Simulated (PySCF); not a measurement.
# Finite-field polarisability of Si (silicon, neutral)

[Ne] 3s2 3p2, high-spin 3P determinant. All numbers are calculated (PySCF 2.14, the non-relativistic Hamiltonian (point nucleus), in def2-QZVPPD (10s6p5d2f1g, 76 functions)). Frozen: [Ne]. Energy changes in a uniform field (μhartree):

| axis | F (au) | HF | MP2 | CCSD | CCSD(T) |
| --- | --- | --- | --- | --- | --- |
| x | 0.0025 | -101.817 | -99.895 | -98.756 | -98.812 |
| x | 0.005 | -407.341 | -399.656 | -395.110 | -395.335 |
| y | 0.0022 | -99.753 | -97.331 | -96.307 | -96.331 |
| y | 0.0044 | -399.344 | -389.630 | -385.552 | -385.652 |

By symmetry the remaining axis equals y.

Q: Derive α along x at CCSD(T) from the two fields.

A: With ΔE = −αF²/2 − γF⁴/24, α = −(16 ΔE(F) − ΔE(2F))/(6F²) = 31.62 bohr³.

Q: And the mean polarisability at each level?

A: The components xx, yy, zz at CCSD(T) are 31.62, 39.80, 39.80, the third axis being equal by symmetry to one of the two computed. Means: HF 38.33, MP2 37.46, CCSD 37.06, CCSD(T) 37.07 bohr³. Reference: 37.3 ± 0.7 bohr³ (recommended; Schwerdtfeger and Nagle, table of static dipole polarizabilities (2023 update)).

Run time: the PySCF run behind this took 58 s of wall time on one thread of Arm Neoverse V1. The host was shared with other jobs. Work shared with other runs, such as the integrals, isn't counted.
